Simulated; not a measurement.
# One elementary step

Start structure (CH$_{4}$ClIn, singlet), relaxed at PBE0-D4/def2-TZVP:

| atom | x (Å) | y (Å) | z (Å) |
| --- | --- | --- | --- |
| In1 | -0.5096 | -0.8644 | -0.4177 |
| Cl2 | 1.0949 | -2.5732 | -0.1705 |
| H3 | -1.9408 | -1.4507 | -1.1430 |
| C4 | 0.2302 | 0.9890 | 0.3306 |
| H5 | 0.4311 | 0.8790 | 1.3973 |
| H6 | 1.1711 | 1.2176 | -0.1715 |
| H7 | -0.4769 | 1.8028 | 0.1748 |

The step: CH₄ClIn ([CH3][InH][Cl]) → CH₃In ([CH3][In]) + HCl; bonds formed: Cl2–H3; bonds broken: In1–Cl2, In1–H3. Computed with an electronic-structure code (basis: def2-TZVPP and def2-QZVPP); correlated methods freeze the cores. Filled d shells of the heavier atoms are correlated. Core potentials replace the inner electrons of the atoms past krypton. The def2 sets are not built for correlating such inner shells, so the correlated values are less sure here. Extrapolation: Hartree–Fock as exp(−7.88 √X), correlation as X^−2.97. Energies below are by CCSD(T) at an estimated basis limit (MP2 extrapolated from triple and quadruple zeta, plus CCSD(T) − MP2 in triple zeta).

Q: What are the electronic barrier and the energy of the step, from the start structure to the end structure? (An estimate is asked for; the value comes from the calculation.)

A: The calculation gives: Barrier 1.909 eV; step energy 1.165 eV (uphill); reverse barrier, their difference, 0.744 eV. Barrier and step energy count from the start structure, the reverse barrier from the end structure.

The saddle point: One imaginary mode of 934i cm⁻¹.
```
   pair  start (Å)  saddle (Å)  end (Å)
 Cl2–H3       3.38        1.73     1.31
In1–Cl2       2.36        2.76     3.91
 In1–H3       1.71        1.79     2.60
```

Zero-point energy (harmonic, PBE0-D4): ZPE is 1.157 eV at the start and 1.089 eV at the saddle, so the barrier goes from 1.909 to 1.842 eV.

The T1 diagnostic stays at or below 0.017. The restricted Hartree–Fock reference is unstable towards an unrestricted one at one or more of these structures.

Labels in which every atom is bracketed show which atoms are joined, not bond orders.

For scale, one of the runs: CCSD(T)/def2-TZVPP, 179 basis functions, launched by `dft run in.yaml --threads 2 --pin off --events-out ev --progress --plain --max-ram 4352MiB`. Time: 26 s of wall clock on 2 CPU threads of an Intel Xeon 6975P-C; the host was shared. Peak host memory: 1.9 GiB.
